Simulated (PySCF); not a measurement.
Computed, not measured: PySCF, delta-SCF UKS SCAN, pcX-2 on the ionised atom, pcseg-1 elsewhere, spin-free X2C. Geometries: GFN2-xTB; isolated species, one conformer each. Values against the vacuum level. The 2p values add to the ΔSCF energy of one spin-free hole a correction within the shell (spin–orbit coupling, ligand field).

Question: Rank by computed C 1s binding energy, lowest first.
A. C5 in `[CH2:1]=[C:2]([CH3:3])[S:4][CH2:5][F:6]`
B. C3 in `[CH3:1][C:2]#[C:3][SiH3:4]`
C. C1 in `[CH2:1]=[CH:2]/[CH:3]=[P:4]\[PH2:5]`
D. C4 in `[CH3:1][S:2][SiH2:3][CH2:4][F:5]`
E. C3 in `[F:1][CH2:2][CH2:3][SiH2:4][SH:5]`

Answer: B (289.52 eV), C (289.91 eV), E (290.70 eV), D (292.61 eV), A (293.63 eV).

The highest is bonded to F, S and 2 H, the lowest to C (triple bond) and Si; the range is 4.11 eV.

Question: Rank by computed Si 2p3/2 binding energy, lowest first.
A. Silicon in `CC#C[SiH3]`
B. Si3 in `[NH2:1][SiH2:2][SiH3:3]`
C. Silicon in `C[C@H](F)[SiH2]S`

Answer: B (106.39 eV), A (106.91 eV), C (107.21 eV).

From the lowest up, the atoms are bonded to: 3 H and Si (106.39); C and 3 H (106.91); S, C and 2 H (107.21).

Timing: 7 timed runs behind this (inputs of 10 to 13 atoms) needed 16 s to 2.7 min of wall time each (median 54 s), on one thread of various Arm Neoverse and Intel Xeon processors (where recorded). Some hosts were shared with other jobs, which can slow a run.
